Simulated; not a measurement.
Values are calculated unless marked as measured or tabulated.
Mo IV, configuration [Kr] 4d2.5 5p0.5 (fractional occupations, a model configuration).

Level of theory: Dirac Kohn-Sham, LDA (Slater exchange, VWN5 correlation), spin-unpolarised, spherical densities, finite nucleus; open shells fill j = l - 1/2 first; Fermi nuclear charge, rms radius 4.4091 fm (a radial shooting solver on a logarithmic mesh with Libxc functionals).

Energy parts (eV):
| part | energy |
|---|---|
| total | -110013.359 |
| kinetic | 114043.948 |
| electron-nucleus | -264558.477 |
| Hartree | 43721.039 |
| exchange-correlation | -3219.869 |

Orbitals (lengths in bohr, moments of r in powers of bohr):
| orbital | occ. | eigenvalue (eV) | <r^4> |
|---|---|---|---|
| 1s1/2 | 2 | -19820.62 | 7.235e-06 |
| 2s1/2 | 2 | -2830.511 | 0.001339 |
| 2p1/2 | 2 | -2608.643 | 0.0008880 |
| 2p3/2 | 4 | -2502.271 | 0.0009941 |
| 3s1/2 | 2 | -510.8650 | 0.06935 |
| 3p1/2 | 2 | -426.3886 | 0.07169 |
| 3p3/2 | 4 | -408.8457 | 0.07880 |
| 3d3/2 | 4 | -258.9293 | 0.08204 |
| 3d5/2 | 6 | -255.6026 | 0.08458 |
| 4s1/2 | 2 | -98.9393 | 2.735 |
| 4p1/2 | 2 | -74.4076 | 4.012 |
| 4p3/2 | 4 | -71.7491 | 4.400 |
| 4d3/2 | 2.5 | -35.3495 | 14.68 |
| 4d5/2 | 0 | -35.0479 | 15.10 |
| 5p1/2 | 0.5 | -22.2512 | 151.0 |
| 5p3/2 | 0 | -21.8165 | 161.5 |

The highest occupied level is 5p1/2 at -22.251 eV. The configuration is held as typed, so some empty levels lie below it. The electron density at the nucleus is 9.046e+04 e/bohr^3.

The calculation behind this took 0.15 s of wall time on one thread (processor not recorded).
